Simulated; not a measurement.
B2F4, triplet, geometry from GFN2-xTB (a higher spin typed on purpose: for a closed-shell molecule this is an excited state). Base run: CAM-B3LYP/STO-3G.

The program was given this input:
Input:
```yaml
crystal:
  periodic: [false, false, false]
  atoms:
    - {symbol: F, position_ang: [-1.42154176, -1.23245128, -0.09967212]}
    - {symbol: B, position_ang: [-0.80422778, -0.04353446, -0.04293697]}
    - {symbol: F, position_ang: [-1.54844616, 1.07167991, -0.05889277]}
    - {symbol: B, position_ang: [0.80422778, 0.04353446, 0.04293697]}
    - {symbol: F, position_ang: [1.54844616, -1.07167991, 0.05889277]}
    - {symbol: F, position_ang: [1.42154176, 1.23245128, 0.09967212]}
basis:
  gaussian:
    orbitals: STO-3G
hamiltonian:
  xc: cam_b3lyp
magnetization: {spin_polarized: true, initial_magnetization: 2}
```

Each row names what was changed in the base input (with any setting that the change needs).

```
change                                                           ΔE vs base (eV)   <S^2>
---------------------------------------------------------------  ---------------  ------
base                                                                        0.00   2.003
charge = 0; multiplicity = 7                                               25.22  12.003
charge = 1; multiplicity = 4; reference = restricted open-shell              [?]   3.750
charge = 2; multiplicity = 3; reference = restricted open-shell            23.00   2.000
charge = 0; multiplicity = 5                                                 [?]     [?]
charge = 1; multiplicity = 4                                               10.26   3.757
charge = 2; multiplicity = 3                                               22.91   2.012
charge = -1; multiplicity = 2                                               0.79   0.750
charge = 1; multiplicity = 2                                                4.13   0.754
charge = 0; multiplicity = 1                                                 [?]   0.000
charge = 0; multiplicity = 7; reference = restricted open-shell            25.25  12.000
reference = restricted open-shell                                           0.02   2.000
```

Problem. Fill in the missing entries.

Solution. 
- charge = 1; multiplicity = 4; reference = restricted open-shell, ΔE vs base (eV): 10.31
- charge = 0; multiplicity = 5, ΔE vs base (eV): 10.76
- charge = 0; multiplicity = 5, <S^2>: 6.003
- charge = 0; multiplicity = 1, ΔE vs base (eV): -4.25

All states are at the same geometry, so the differences are vertical. Another spin state of an ion may lie lower. Anions depend strongly on diffuse functions, and one that lies above the neutral species isn't bound at this level. A row whose <S^2> is well above S(S+1) is a mixture of spin states.
